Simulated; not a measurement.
Reactions of CH5AlO2Si (`O=[CH][Al]([OH])[SiH3]`).

Calculated with an electronic-structure code (gas phase, PBE0-D4/def2-TZVP geometries, no zero-point term in ΔE). CCSD(T)/CBS is the MP2 limit (def2-TZVPP, def2-QZVPP) plus CCSD(T) − MP2 in def2-TZVPP, frozen cores. This one scheme is used for every species, atoms too. Functionals use def2-TZVPP. No spin–orbit coupling; open shells (•) take unrestricted orbitals. Spin–orbit coupling would lower the free atoms: a little for Al, C, O, Si. Elements past krypton have def2 core potentials. Bonds to Ge, In are less sure, by a few kJ/mol each and by 10 to 20 or more in all where they break to atoms, as the def2 sets lack core-valence functions. Scalar relativity is left out up to krypton. Each species was taken in one conformer, which may not be the lowest.

```tsv
reaction	CCSD(T)/CBS(def2) (kJ/mol)
`O=[CH][Al]([OH])[SiH3]` + `CCBO` → `CCBO[SiH3]` + `O=[CH][AlH][OH]`	?
`O=[CH][Al]([OH])[SiH3]` → `C[SiH]1[O][Al]1[OH]`	-247
`O=[CH][Al]([OH])[SiH3]` + CH₃OH → `C[O][Al]([OH])[SiH3]` + `C=O`	-157
`O=[CH][Al]([OH])[SiH3]` + CH₃SH → `C[S][Al]([OH])[SiH3]` + `C=O`	-131
`O=[CH][Al]([OH])[SiH3]` → Al• + C• + 5 H• + 2 O• + Si•	?
`O=[CH][Al]([OH])[SiH3]` + NH₃ → `[NH2][Al]([OH])[CH]=O` + SiH₄	?
`O=[CH][Al]([OH])[SiH3]` + `C=N` → `C=[N][Al]([OH])[SiH3]` + `C=O`	-92
`O=[CH][Al]([OH])[SiH3]` → `O=[C]([AlH2])O[SiH3]`	26
`O=[CH][Al]([OH])[SiH3]` + `[OH][In]([SH])[Cl]` → `[SiH3][O][In]([SH])[Cl]` + `O=[CH][AlH][OH]`	-94
`O=[CH][Al]([OH])[SiH3]` + `[OH][GeH3]` → `O=C[O][GeH3]` + `[OH][AlH][SiH3]`	-65
```

Problem. Fill in the missing values. (An estimate is asked.)

Solution. Computed: `O=[CH][Al]([OH])[SiH3]` + `CCBO` → `CCBO[SiH3]` + `O=[CH][AlH][OH]`: -76.8 kJ/mol; `O=[CH][Al]([OH])[SiH3]` → Al• + C• + 5 H• + 2 O• + Si•: +3499.8 kJ/mol; `O=[CH][Al]([OH])[SiH3]` + NH₃ → `[NH2][Al]([OH])[CH]=O` + SiH₄: -89.2 kJ/mol.

Largest T1 diagnostic: 0.018, for Al•.

Wall times of runs on species here (4 to 14 atoms): PBE0-D4/def2-TZVPP single point (21 runs), 0.35 to 7 s each; PBE0-D4/def2-TZVP vibrational analysis (15 runs), 4 s to 4 min each. They ran on 2 to 4 threads of various AMD EPYC, Arm Neoverse and Intel Xeon processors (where recorded). Some hosts were shared with other jobs. The program was a development build.
